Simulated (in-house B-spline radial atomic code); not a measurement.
**Ionising No III (No2+) with different functionals**

Computed with a B-spline radial code for spherical atoms: scalar-relativistic (spin-free X2C) Hamiltonian, Fermi nucleus of rms radius 5.89892 fm, spin-polarised at highest spin, spherical fractional occupations for the functionals, and exact exchange of hybrids averaged over the configuration. The ionisation energy is the difference of two self-consistent energies, [Rn] 5f14 → [Rn] 5f13, without Breit or QED terms; ε is the level of the shell that loses the electron (its least bound occupied spin orbital). There is no spin-orbit coupling in this Hamiltonian.

| method | rung | ΔSCF (eV) | -ε(5f) (eV) |
| --- | --- | --- | --- |
| PBE0 | global hybrid | 27.73 | 22.97 |
| B3LYP | global hybrid | 27.85 | 22.55 |
| TPSSh | global hybrid | 27.94 | 21.50 |
| BHandHLYP | global hybrid | 27.00 | 25.10 |
| r2SCAN0 | global hybrid | 27.77 | 23.02 |
| B97-1 | global hybrid | 27.74 | 22.53 |
| HSE06 | range-separated hybrid | 27.71 | 22.54 |
| wB97X | range-separated hybrid | 27.52 | 25.30 |
| CAM-B3LYP | range-separated hybrid | 27.70 | 24.41 |
| LC-wPBE | range-separated hybrid | 27.77 | 25.56 |

**Question.** Among the functionals, which spreads more, the ΔSCF values or the orbital energies?

**Answer.** The orbital energies: ΔSCF values span about 0.94 eV and the orbital energies 4.07 eV; here energy differences depend much less on the functional than eigenvalues do.

**Question.** How do they compare with the NIST value?

**Answer.** NIST lists 25.8 eV ± 0.4 (semi-empirical, ground level to ground level). Errors run from +1.20 to +2.14 eV. The correlated functionals all miss on the same side by more than they spread, so the cause is common to them (spin-orbit coupling, Breit-QED terms, multiplet and fine-structure energies, or a listed next ion that isn't the cheapest removal here) and closeness doesn't rank the functionals.

Time and hardware: 10 timed runs behind this took 0.72 to 5.4 s of wall time each (median 1 s), on one thread (processor not recorded).
